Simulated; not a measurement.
Hf V, configuration [Xe] 4f14.

Method: scalar-relativistic Kohn-Sham, r2SCAN, spin-unpolarised, spherical densities, finite nucleus; meta-GGA in the generalised Kohn-Sham scheme; Fermi nuclear charge, rms radius 5.347 fm; computed with a radial shooting solver on a logarithmic mesh with Libxc functionals.

Energy parts (hartree):
| part | energy |
|---|---|
| total | -15074.9704 |
| kinetic | 16513.3968 |
| electron-nucleus | -37083.9041 |
| Hartree | 5802.5488 |
| exchange-correlation | -307.0120 |

Orbitals (lengths in bohr, moments of r in powers of bohr):
orbital  occ.  eigenvalue (hartree)       <r^4>
1s          2             -2403.250   6.631e-07
2s          2             -413.1821   0.0001008
2p          6             -362.9051  0.00007828
3s          2             -95.65555    0.003719
3p          6             -80.56169    0.003981
3d         10             -62.66683    0.003100
4s          2             -20.67219     0.08912
4p          6             -15.69969      0.1186
4d         10              -9.23990      0.1801
4f         14              -2.13299      0.8086
5s          2              -4.02724       2.966
5p          6              -2.82101       5.441
5d          0              -1.39891       21.11
6s          0              -1.22483       83.41

The highest occupied level is 4f at -58.042 eV. The density falls to 0.001 e/bohr^3 at r = 2.86 bohr.

The calculation behind this took 0.16 s of wall time on one thread (processor not recorded).
